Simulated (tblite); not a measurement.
Compound: C4H8BCl.
Bonds: B1–C2, C2–C3, C3–C4, C4–C5 (double), C4–Cl6. Hydrogens: H7, H8 on B1; H9, H10 on C2; H11, H12 on C3; H13, H14 on C5.

Computed with GFN2-xTB (tblite), gas phase: L-BFGS steps from a force-field or distance-geometry start until the largest atomic force falls under 0.01 eV/Å.

Step 66: E = -500.3729 eV
```
atom  x, y, z in Å  |  force x, y, z in eV/Å
B1     -2.0832    0.4525   -1.2510    0.052   0.052  -0.019
C2     -1.0593    0.0203   -0.1503   -0.001   0.001   0.008
C3      0.4345    0.0958   -0.5114   -0.037  -0.016   0.001
C4      1.2624   -0.5489    0.5534    0.036   0.009   0.020
C5      1.9259    0.0704    1.5144   -0.014  -0.013  -0.060
Cl6     1.2459   -2.2892    0.4866   -0.010   0.035   0.056
H7     -1.7250    0.8235   -2.2998   -0.038  -0.007  -0.010
H8     -3.2215    0.3853   -1.0005   -0.042   0.028  -0.026
H9     -1.2265    0.5949    0.7664   -0.009  -0.036   0.010
H10    -1.3041   -1.0123    0.1239    0.065  -0.004   0.026
H11     0.7401    1.1371   -0.6247   -0.028  -0.008   0.016
H12     0.5930   -0.4171   -1.4607    0.042  -0.003  -0.003
H13     2.4616   -0.4597    2.2823    0.013   0.012  -0.037
H14     1.9556    1.1467    1.5493   -0.031  -0.049   0.018
```

Step 67: E = -500.3742 eV
```
atom  x, y, z in Å  |  force x, y, z in eV/Å
B1     -2.0818    0.4540   -1.2534    0.046   0.077  -0.034
C2     -1.0645    0.0122   -0.1508   -0.011  -0.007   0.018
C3      0.4306    0.0961   -0.5048   -0.035   0.000  -0.002
C4      1.2609   -0.5466    0.5597    0.018   0.040   0.008
C5      1.9393    0.0756    1.5088   -0.023  -0.018  -0.058
Cl6     1.2250   -2.2864    0.5079   -0.002   0.023   0.062
H7     -1.7178    0.8406   -2.2948   -0.026  -0.013  -0.010
H8     -3.2228    0.3839   -1.0179   -0.044   0.018  -0.005
H9     -1.2403    0.5702    0.7745    0.004  -0.013  -0.003
H10    -1.3092   -1.0239    0.1088    0.073  -0.026   0.018
H11     0.7323    1.1389   -0.6151   -0.034  -0.008   0.024
H12     0.5929   -0.4115   -1.4565    0.049  -0.014   0.005
H13     2.4736   -0.4564    2.2768    0.019   0.031  -0.039
H14     1.9813    1.1527    1.5345   -0.034  -0.089   0.017
```

Step 68: E = -500.3756 eV
```
atom  x, y, z in Å  |  force x, y, z in eV/Å
B1     -2.0793    0.4565   -1.2558    0.000   0.074  -0.018
C2     -1.0696    0.0032   -0.1510   -0.017  -0.014   0.014
C3      0.4260    0.0967   -0.4987   -0.021   0.010  -0.005
C4      1.2593   -0.5426    0.5654   -0.014   0.042  -0.016
C5      1.9527    0.0805    1.5023   -0.020  -0.027  -0.031
Cl6     1.2035   -2.2816    0.5319    0.004   0.003   0.058
H7     -1.7118    0.8578   -2.2892    0.004  -0.006  -0.032
H8     -3.2237    0.3834   -1.0359   -0.033   0.008   0.016
H9     -1.2548    0.5451    0.7820    0.018   0.012  -0.012
H10    -1.3106   -1.0367    0.0951    0.065  -0.043   0.004
H11     0.7224    1.1409   -0.6075   -0.033   0.006   0.032
H12     0.5935   -0.4063   -1.4523    0.048  -0.023   0.013
H13     2.4847   -0.4544    2.2698    0.031   0.041  -0.034
H14     2.0071    1.1569    1.5216   -0.033  -0.084   0.011
```

Q: Estimate the geometry and energy of step 69. (The exact step hangs on the optimiser's Hessian estimate; all steps are aligned on step 68, rigid shifts and turns removed.)

A: E = -500.3768 eV, largest force 0.069 eV/Å
```
atom  x, y, z in Å  |  force x, y, z in eV/Å
B1     -2.0770    0.4598   -1.2590   -0.026   0.057  -0.009
C2     -1.0752   -0.0065   -0.1516   -0.019  -0.018  -0.005
C3      0.4207    0.0972   -0.4930    0.002   0.023  -0.011
C4      1.2563   -0.5387    0.5705   -0.020   0.035  -0.013
C5      1.9654    0.0842    1.4953   -0.026  -0.026  -0.016
Cl6     1.1830   -2.2763    0.5567    0.003  -0.025   0.050
H7     -1.7067    0.8771   -2.2850    0.026  -0.005  -0.023
H8     -3.2233    0.3803   -1.0522   -0.037   0.005   0.028
H9     -1.2686    0.5238    0.7865    0.025   0.023  -0.017
H10    -1.3101   -1.0504    0.0837    0.049  -0.033  -0.011
H11     0.7115    1.1433   -0.5970   -0.033   0.014   0.027
H12     0.5948   -0.4013   -1.4483    0.045  -0.021   0.022
H13     2.4953   -0.4519    2.2629    0.047   0.033  -0.024
H14     2.0334    1.1591    1.5083   -0.036  -0.059   0.003
```

The energy changes by -0.0012 eV. The first-order estimate −F·Δx gives -0.0016 eV and the mean of the old and new forces, exact on a quadratic surface, -0.0012 eV. The step makes an angle of 83° with the force vector and moves no atom by more than 0.033 Å.

The cost below is that of the whole relaxation. On one thread of an Intel Xeon at 2.50 GHz, no GPU (shared host), this took 2.7 s wall, 1.6 s CPU.
